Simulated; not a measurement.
Isolated molecules relaxed with PBE0-D4/def2-TZVP; ΔE leaves out vibrations. CCSD(T)/CBS adds triple-zeta CCSD(T) − MP2 to the extrapolated MP2 energy (def2 sets, frozen cores). DFT in def2-TZVPP. HSE06 is defined as in plane-wave codes. def2 core potentials past Kr. For Sn outer-core shells are correlated without core-valence functions, which leaves a few kJ/mol of doubt a bond. Each species was taken in one conformer, which may not be the lowest.

Reaction (substitution at a C–O bond): `[OH][Sn-]1[O]C(C(F)(F)F)=CC(C(F)(F)F)=[O+]1` + `[OH][Al]([OH])[F]` → `[OH][Al-]1([F])[O]C(C(F)(F)F)=CC(C(F)(F)F)=[O+]1` + `[OH][Sn][OH]`

```
             level  ΔE (kJ/mol)  difference from CCSD(T)/CBS
         revPBE-D4        -45.7                         -0.9
           BLYP-D4        -43.4                          1.4
         r2SCAN-D4        -53.9                         -9.1
           PBE0-D4        -52.1                         -7.3
           ωB97X-V        -51.4                         -6.6
          PBE-QIDH        -51.9                         -7.1
               PBE        -51.6                         -6.8
            r2SCAN        -54.6                         -9.8
              PBE0        -54.9                        -10.1
             HSE06        -55.0                        -10.2
           LC-ωPBE        -54.0                         -9.2
RPA@PBE/def2-TZVPP        -48.5                         -3.7
      MP2/def2-SVP        -45.0                         -0.2
    MP2/def2-TZVPP        -42.4                          2.4
    MP2/def2-QZVPP        -40.7                          4.1
    CCSD/CBS(def2)        -47.1                         -2.3
       CCSD(T)/CBS        -44.8                            0
```

Largest T1 diagnostic among the species: 0.018.

In def2-TZVPP, CCSD(T) changes the Hartree–Fock value by +11.2 kJ/mol (the triples alone add +2.3 kJ/mol) and MP2 changes it by +17.0 kJ/mol. The D4 term adds +5.1 kJ/mol with B3LYP and +2.8 kJ/mol with PBE0; it sums over pairs of atoms, weighted by their polarisabilities, and B3LYP, whose exchange is more repulsive, gets the larger term. From BLYP to BHLYP (50 % exact exchange), in def2-TZVPP and without D4, ΔE moves by −6.8 kJ/mol.

B3LYP here is the variant with VWN-RPA as its local correlation; programs differ in this.

CCSD(T)/CBS has its own doubt, a few kJ/mol and more with outer-core shells, so smaller differences from it don't rank the levels.

Wall times of runs on species here (5 to 18 atoms): BLYP-D4/def2-TZVPP single point (4 runs), 1.1 to 2.2 s each on 2 to 11 threads, plus one NVIDIA H100 GPU for 2 of the runs; LC-wPBE/def2-TZVPP single point (2 runs), 2.2 to 2.4 s each on one NVIDIA H100 GPU, with 11 threads; CCSD(T)/def2-SVP single point (4 runs), 1.6 to 6.5 s each on 2 to 11 threads, plus one NVIDIA H100 GPU for 2 of the runs; CCSD(T)/def2-TZVPP single point (4 runs), 16 s to 2 min each on 2 to 11 threads, plus one NVIDIA H100 GPU for 2 of the runs. The processor was AMD EPYC 7R13 (where recorded). Some hosts were shared with other jobs. The program was a development build.
